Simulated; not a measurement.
Calculated with an electronic-structure code (gas phase, PBE0-D4/def2-TZVP geometries, no zero-point term in ΔE). CCSD(T)/CBS adds triple-zeta CCSD(T) − MP2 to the extrapolated MP2 energy (def2 sets, frozen cores). Functionals use def2-TZVPP. For Ga outer-core shells are correlated without core-valence functions, which leaves a few kJ/mol of doubt a bond. Scalar relativity is left out up to krypton. Each species was taken in one conformer, which may not be the lowest.

Reaction (cleavage of the B–Ga bond): `[NH2][Ga]([SiH3])[BH]F` + `FCS` → `FBSCF` + `[NH2][GaH][SiH3]`

```tsv
level	ΔE (kcal/mol)
PBE0	-25.3
HF/def2-TZVPP	-25.8
```

What does CCSD(T)/CBS give? (Estimate.)

The program gave: -24.8 kcal/mol. The listed levels differ from it by -0.5, -1.0 kcal/mol.

What do rigid-rotor, harmonic-oscillator terms from PBE0-D4/def2-TZVP frequencies (298.15 K, 1 bar) make of the CCSD(T)/CBS value? (Best estimate.)

The program gave: ΔZPE = +0.2 kcal/mol, ΔH = -25.2 kcal/mol, ΔS = -19 J/(mol·K), ΔG = -23.8 kcal/mol. Modes under 50 cm⁻¹ make the entropy rough.

Largest T1 diagnostic among the species: 0.015.

Leaving LDA and LC-ωPBE aside and taking each functional with its dispersion term where it has one, the values, not all of them listed here, spread over 4.2 kcal/mol, from B97M-V to BLYP-D4. LDA lies −2.3 kcal/mol from PBE without D4. At CCSD(T), def2-SVP lies −3.1 kcal/mol from the extrapolated value and def2-TZVPP −0.2 kcal/mol. From BLYP to BHLYP (50 % exact exchange), in def2-TZVPP and without D4, ΔE moves by −1.7 kcal/mol.

CCSD(T)/CBS has its own doubt, a few kJ/mol and more with outer-core shells, so smaller differences from it don't rank the levels.

Wall times of runs on species here (6 to 11 atoms): BLYP-D4/def2-TZVPP single point (4 runs), 1.1 to 2.8 s each; PBE0-D4/def2-TZVPP single point (4 runs), 1.4 to 4.2 s each; PBE0-D4/def2-TZVP relaxation (4 runs), 13 s to 3.1 min each; PBE0-D4/def2-TZVP vibrational analysis (4 runs), 38 s to 3.3 min each. They ran on 2 to 4 threads of Arm Neoverse V1 or Arm Neoverse V2. The hosts were shared, so the times are rough. The program was a development build.
